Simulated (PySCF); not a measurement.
Here is a job for PySCF.
```python
from pyscf import gto, scf, dft, solvent

mol = gto.Mole()
mol.atom = '''
    B    -0.00000000   -0.00000000   -0.72915907
    O     0.00000000    0.00000000    0.45572442
'''
mol.basis = 'aug-cc-pvdz'
mol.spin = 1
mol.verbose = 4
mol.build()

mf = dft.UKS(mol)
mf.xc = 'b3lyp'
mf = mf.ddCOSMO()
mf.with_solvent.eps = 7.4257
mf.kernel()
```

Question: What total energy does B3LYP/aug-cc-pVDZ, ddCOSMO(tetrahydrofuran) (PySCF) give?

Answer: -100.0440 Eh

Question: What is the computed Mulliken (on the basis functions themselves) charges in atom order (B3LYP/aug-cc-pVDZ, ddCOSMO(tetrahydrofuran))?

Answer: B1 0.02, O2 -0.02

Question: What dipole moment does B3LYP/aug-cc-pVDZ, ddCOSMO(tetrahydrofuran) give?

Answer: 2.74 D

Question: What number of basis functions does B3LYP/aug-cc-pVDZ, ddCOSMO(tetrahydrofuran) give?

Answer: 46

Question: Predict the nuclear repulsion energy from B3LYP/aug-cc-pVDZ, ddCOSMO(tetrahydrofuran).

Answer: 17.8643 Eh

Question: Give the HOMO energy at the level B3LYP/aug-cc-pVDZ, ddCOSMO(tetrahydrofuran).

Answer: -9.39 eV

These values belong to the state on which the SCF converged, which isn't shown to be the lowest.
